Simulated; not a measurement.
Reaction (formal exchange of groups at the Si–O bond): `[OH][GeH2][O][SiH3]` + `CCCF` → `FCC[SiH3]` + `C[O][GeH2][OH]`

Calculated with an electronic-structure code (gas phase, PBE0-D4/def2-TZVP geometries, no zero-point term in ΔE). CCSD(T)/CBS adds triple-zeta CCSD(T) − MP2 to the extrapolated MP2 energy (def2 sets, frozen cores). DFT in def2-TZVPP. B3LYP here is the variant with VWN-RPA as its local correlation; programs differ in this. For Ge outer-core shells are correlated without core-valence functions, which leaves a few kJ/mol of doubt a bond. Scalar relativity is left out up to krypton. Each species was taken in one conformer, which may not be the lowest.

`[OH][GeH2][O][SiH3]`:

Cartesian coordinates in Å:
```
O -1.502 1.214 0.998
Ge 0.252 0.971 1.036
O 0.640 -0.545 0.211
Si 0.317 -1.145 -1.279
H -1.983 0.577 1.531
H 0.768 0.787 2.468
H 0.829 2.153 0.254
H -1.022 -1.790 -1.313
H 1.353 -2.158 -1.603
H 0.348 -0.064 -2.304
```

`CCCF`:

```xyz
11

C     0.018    1.155    0.569
C     0.530    0.038   -0.324
C    -0.343   -1.190   -0.296
F    -1.610   -0.893   -0.775
H    -0.986    1.461    0.271
H     0.667    2.032    0.516
H    -0.026    0.835    1.614
H     0.613    0.384   -1.359
H     1.536   -0.267   -0.015
H    -0.463   -1.570    0.725
H     0.066   -1.986   -0.925
```

`FCC[SiH3]`:

```xyz
11

F     0.018   -1.976   -0.410
C    -0.022   -0.811   -1.162
C    -0.549    0.332   -0.328
Si    0.383    0.593    1.291
H     0.996   -0.612   -1.510
H    -0.658   -1.011   -2.031
H    -0.475    1.254   -0.915
H    -1.611    0.183   -0.110
H     0.112   -0.490    2.268
H     1.846    0.651    1.019
H    -0.042    1.888    1.888
```

`C[O][GeH2][OH]`:

Cartesian coordinates in Å:
```
C 1.304 -0.317 0.947
O 0.746 0.044 -0.292
Ge -0.984 0.434 -0.388
O -1.398 0.322 -2.099
H 1.398 0.542 1.623
H 2.306 -0.713 0.765
H 0.720 -1.094 1.459
H -1.734 -0.608 0.471
H -1.271 1.887 0.011
H -1.088 -0.496 -2.496
```

```
             level  ΔE (eV)
            PBE-D4     1.61
          B3LYP-D4     1.75
           ωB97X-V     1.74
           ωB97M-V     1.76
            r2SCAN     1.74
     HF/def2-TZVPP     1.92
     HF/def2-QZVPP     1.94
SCS-MP2/def2-QZVPP     1.87
```

(1) What does CCSD(T)/CBS give? (Estimate.)

Largest T1 diagnostic among the species: 0.012.

## Answers

(1) Computed: +1.81 eV. The listed levels differ from it by -0.20, -0.06, -0.07, -0.05, -0.07, 0.11, 0.13, 0.06 eV.

In def2-TZVPP, CCSD(T) changes the Hartree–Fock value by −0.13 eV (the triples alone add −0.02 eV) and MP2 changes it by −0.06 eV. From PBE to PBE0 (25 % exact exchange), in def2-TZVPP and without D4, ΔE moves by +0.08 eV.

CCSD(T)/CBS has its own doubt, a few kJ/mol and more with outer-core shells, so smaller differences from it don't rank the levels.

Wall times of runs on species here (10 to 11 atoms): PBE-D4/def2-TZVPP single point (4 runs), 1.4 to 3.9 s each; B3LYP-D4/def2-TZVPP single point (4 runs), 2.3 to 7 s each; wB97X-V/def2-TZVPP single point (4 runs), 3.5 to 12 s each; wB97M-V/def2-TZVPP single point (4 runs), 4.8 to 17 s each; PBE0-D4/def2-TZVP relaxation (4 runs), 10 to 41 s each; CCSD(T)/def2-TZVPP single point (4 runs), 36 s to 9.1 min each. They ran on 2 to 4 threads of Arm Neoverse V1 or Intel Xeon Platinum 8175M (where recorded). Some hosts were shared, and the program was a development build.
